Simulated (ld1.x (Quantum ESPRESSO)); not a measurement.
## Scattering properties, ultrasoft potential for manganese (Mn)

manganese (Mn), ultrasoft, made with ld1.x (Quantum ESPRESSO) 7.5 (PBEsol, fully relativistic). Core [Ar], reference 3d5 4s2 4p0. Waves: 4s (bound): rcut 2.30, rcutus 2.85 bohr; 4s channel at 2.2 Ry: rcut 2.30, rcutus 2.85 bohr; 4p (bound, empty): rcut 2.45, rcutus 3.40 bohr; 4p channel at 0.9 Ry: rcut 2.45, rcutus 3.40 bohr; 3d (bound): rcut 1.35, rcutus 1.80 bohr; 3d channel at 0.15 Ry: rcut 1.35, rcutus 1.80 bohr. Local part: all-electron potential smoothed inside 2.85 bohr (lloc = -2). Core correction: Bessel-smoothed model core, default radius (core density twice the valence density). Augmentation charge: built from norm-conserving waves at rcut, not smoothed further.

Open shells are filled in proportion to 2j + 1 (rel_dist='average').

The phase is arctan(r·u′/u) with u = r·R(r), unwrapped; energies in Ry, scanned from -2 to 5 Ry. A pole is an energy at which the radial function vanishes at the test radius. The pseudo phase is shifted by a multiple of π to meet the all-electron one at the reference energy, and phase errors are pseudo minus all-electron; the curves can meet again beyond the range given. Levels narrower than the energy grid can be missing from the lists of poles.

| channel | radius (bohr) | reference energy (Ry) | poles, all-electron | poles, pseudo | unbroken range about the reference energy with phases within 0.05 rad | phase error 1 Ry above the reference energy (rad) |
| --- | --- | --- | --- | --- | --- | --- |
| s | 3.71 | -0.38 | 0.08, 3.62 | 0.08, 1.07, 4.66 | below 0.7 | -0.026 |
| p1/2 | 3.71 | -0.10 | 0.67, 4.28 | 0.67, 3.88 | below 2.2 | -0.000 |
| p3/2 | 3.71 | -0.10 | 0.69, 4.32 | 0.69, 3.91 | below 2.2 | +0.000 |
| d3/2 | 3.71 | -0.50 | -0.48, 1.80 | -0.48, 1.81 | below 3.0 | +0.000 |
| d5/2 | 3.71 | -0.50 | -0.47, 1.80 | -0.47, 1.81 | below 3.0 | +0.000 |

A Bessel basis up to 400 Ry misses an occupied level by 0.12 Ry, so cutoffs and ghosts were not judged.

Phases in the p3/2 channel:

| E (Ry) | all-electron | pseudo |
| --- | --- | --- |
| -2.00 | 1.365 | 1.364 |
| -1.76 | 1.348 | 1.348 |
| -1.52 | 1.327 | 1.327 |
| -1.28 | 1.299 | 1.298 |
| -1.04 | 1.258 | 1.257 |
| -0.80 | 1.192 | 1.191 |
| -0.56 | 1.068 | 1.067 |
| -0.32 | 0.747 | 0.747 |
| -0.08 | -0.318 | -0.318 |
| 0.16 | -1.179 | -1.180 |
| 0.40 | -1.436 | -1.436 |
| 0.64 | -1.552 | -1.553 |
| 0.88 | -1.628 | -1.628 |
| 1.12 | -1.691 | -1.691 |
| 1.36 | -1.759 | -1.759 |
| 1.60 | -1.851 | -1.850 |
| 1.84 | -2.012 | -2.011 |
| 2.08 | -2.409 | -2.420 |
| 2.32 | -3.448 | -3.510 |
| 2.56 | -4.163 | -4.206 |
| 2.80 | -4.406 | -4.437 |
| 3.04 | -4.517 | -4.545 |
| 3.28 | -4.582 | -4.609 |
| 3.52 | -4.625 | -4.655 |
| 3.76 | -4.658 | -4.691 |
| 4.00 | -4.684 | -4.724 |
| 4.24 | -4.706 | -4.758 |
| 4.48 | -4.726 | -4.798 |
| 4.72 | -4.746 | -4.852 |
| 4.96 | -4.766 | -4.946 |

The calculation behind this took 2.7 s on one thread (processor not recorded).
